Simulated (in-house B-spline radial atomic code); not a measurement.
Rf²⁺. Computed with a B-spline radial atomic code. Model: all-electron spherical atom, spin shells full or empty, radial basis limit, no spin-orbit coupling, Breit or QED, empty-state partial waves extrapolated as (l+1/2)^-4, RPA, G0W0 and static COHSEX of the highest shell as one setting changes (uncorrelated shells keep exact exchange).

Without the two-electron picture change, core correlation of heavy ions comes too large.

Given: element Rf; charge 2; filled core Rn; hamiltonian one-electron scalar X2C; mean-field start Hartree-Fock; highest l of empty states 9; nuclear rms radius 5.9532 fm; highest mean-field shell 7s.

Shell: 5f 7 7, 7s 1 1 (electrons up and down).

```tsv
lowest nl shells left uncorrelated	RPA correlation energy (hartree)	G0W0 level (eV)	G0W0 minus most complete (meV)	COHSEX level (eV)	removal by RPA minus most complete (meV)
0	-9.4015	-23.791	0	-25.11	0
1	-9.0371	-23.791	0.1	-25.11	0
2	-8.7971	-23.791	-0.2	-25.111	0.3
3	?	?	?	?	?
4	-7.9142	-23.792	-1	-25.113	1.1
5	-7.2686	-23.791	-0.5	-25.112	0.4
6	-6.176	-23.789	2.3	-25.108	-1.6
7	?	?	?	?	?
8	-5.4244	-23.792	-1.6	-25.119	0.9
9	-4.4294	-23.785	6	-25.107	-3.3
10	-3.0097	-23.759	31.8	-25.07	-19.4
11	-2.8669	-23.768	22.8	-25.09	-10.9
12	-2.4063	-23.769	21.8	-25.1	-12.1
13	-1.5788	-23.746	44.9	-25.055	-31.9
14	-1.4166	-23.769	22.3	-25.102	-36.8
15	-0.85284	-23.511	280.2	-24.778	-284.5
16	-0.038111	-23.044	747	-24.048	-757.8
```

Task: What follows for lowest nl shells left uncorrelated = 7?

Result: RPA correlation energy -5.9902 hartree; G0W0 level -23.793 eV; G0W0 minus most complete -2 meV; COHSEX level -25.117 eV; removal by RPA minus most complete 2.3 meV.

Task: What follows for lowest nl shells left uncorrelated = 3?

Result: RPA correlation energy -8.1203 hartree; G0W0 level -23.791 eV; G0W0 minus most complete 0.2 meV; COHSEX level -25.11 eV; removal by RPA minus most complete -0.1 meV.

Timing: 17 timed runs behind this needed 2.5 to 18 s of wall time each (median 10 s), on one thread of Arm Neoverse V1. The hosts were shared, so the times are rough.
